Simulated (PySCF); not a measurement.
A ladder of Hamiltonians for No(100+) (nobelium, charge +100)

Occupied: 1s1/2. Hartree-Fock calculated with PySCF 2.14 in an uncontracted even-tempered set (18 s from 37 bohr⁻², ratio 2.3; 16 p from 45 bohr⁻², ratio 2.3), Gaussian nucleus throughout. NR is non-relativistic, sf-X2C the spin-free one-electron X2C Hamiltonian, X2C adds the bare one-electron spin-orbit term, X2C-SNSO screens it by Boettger's factors, DC is four-component Dirac-Coulomb, and the Gaunt and Breit terms are added at first order (total energies over the DC spinors, levels after relaxing the spinors in that mean field). QED terms are absent. Levels marked empty are virtual spinors of this ion.

```json
{"Hamiltonian": "NR", "E (hartree)": "-10338.6116", "E − E(DC) (hartree)": "2012.9926", "CPU seconds": "0.39"}
{"Hamiltonian": "sf-X2C", "E (hartree)": "-12341.3795", "E − E(DC) (hartree)": "10.2248", "CPU seconds": "0.26"}
{"Hamiltonian": "X2C", "E (hartree)": "-12341.3795", "E − E(DC) (hartree)": "10.2248", "CPU seconds": "0.25"}
{"Hamiltonian": "X2C-SNSO", "E (hartree)": "-12341.3795", "E − E(DC) (hartree)": "10.2248", "CPU seconds": "0.25"}
{"Hamiltonian": "DC", "E (hartree)": "-12351.6043", "E − E(DC) (hartree)": "0.0000", "CPU seconds": "4.5"}
{"Hamiltonian": "DC+Gaunt", "E (hartree)": "-12334.2243", "E − E(DC) (hartree)": "17.3800", "CPU seconds": "7.2"}
{"Hamiltonian": "DC+Breit", "E (hartree)": "-12334.2243", "E − E(DC) (hartree)": "17.3800", "CPU seconds": "69"}
```

| level (eV) | NR | sf-X2C | X2C | X2C-SNSO | DC | DC+Gaunt | DC+Breit |
| --- | --- | --- | --- | --- | --- | --- | --- |
| 1s1/2 | -139799.8 | -166635.0 | -166635.0 | -166635.0 | -166911.4 | -166441.2 | -166441.2 |
| 2s1/2 (empty) | -34287.8 | -42701.3 | -42701.3 | -42701.3 | -42741.1 | -42683.1 | -42690.5 |
| 2p1/2 (empty) | -34097.6 | -36988.4 | -42489.3 | -42411.2 | -42411.4 | -42292.1 | -42305.8 |
| 2p3/2 (empty) | -34097.6 | -36988.4 | -35266.1 | -35281.1 | -35298.1 | -35250.5 | -35264.3 |
| 3s1/2 (empty) | -15190.7 | -18059.5 | -18059.5 | -18059.5 | -18070.8 | -18055.1 | -18057.2 |

```tsv
interval (eV)	X2C	X2C-SNSO	DC	DC+Gaunt	DC+Breit
2p3/2 − 2p1/2	7223	7130	7113	7042	7041
```

Weight of the small component: 1s1/2 0.164, 2s1/2 0.0418, 2p1/2 0.0418, 2p3/2 0.0347, 3s1/2 0.0177.

Koopmans' value for the highest occupied level at DC+Breit: 166441.2 eV, against an ionisation energy of 166050 ± 7 eV (theoretical estimate listed by NIST; NIST Atomic Spectra Database, ionization energies); the former lacks relaxation, correlation, QED and recoil.

The whole ladder took 84 s of wall time on 1 thread of Neoverse-V2 (shared host), launched as `OMP_NUM_THREADS=1 python relrun2.py TASK.json OUT` (a driver that calls PySCF for each Hamiltonian).
